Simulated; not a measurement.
Question: These are the eigenvalues of the occupied orbitals of an atom or ion with whole-number occupations (hartree). Calculated with a radial shooting solver on a logarithmic mesh with Libxc functionals: Dirac Kohn-Sham, PBEsol, spin-unpolarised, spherical densities, finite nucleus; Fermi nuclear charge, rms radius of each element as measured or else 0.836 A^(1/3) + 0.57 fm.

orbital  eigenvalue
1s1/2     -4965.932
2s1/2     -952.4269
2p1/2     -921.8909
2p3/2     -728.4833
3s1/2     -247.0020
3p1/2     -232.7475
3p3/2     -187.4534
3d3/2     -164.8545
3d5/2     -156.0151
4s1/2     -66.94163
4p1/2     -60.33158
4p3/2     -48.14374
4d3/2     -37.64356
4d5/2     -35.45543
4f5/2     -21.62059
4f7/2     -21.02065
5s1/2     -17.10199
5p1/2     -14.39711
5p3/2     -11.27915
5d3/2      -7.29382
5d5/2      -6.82514
6s1/2      -4.24693
6p1/2      -3.39192
6p3/2      -2.80760
5f5/2      -2.44974
5f7/2      -2.37787

Which element is it, and in what charge state? The configuration may be excited. Open shells, if any, fill j = l - 1/2 first.

Answer: Z = 98, californium, charge +5: Cf5+ in [Rn] 5f7. The list shows which subshells hold electrons but not how many an open one holds; the 1s level, -4965.9 hartree, gives Z - s = 99.7 by -(Z - s)^2/2, which with screening and relativity narrows Z to a few neighbours, and the depths of the outer levels then fix element, charge and occupations together.

Cost: the calculation behind this took 0.2 s of wall time on one thread (processor not recorded).
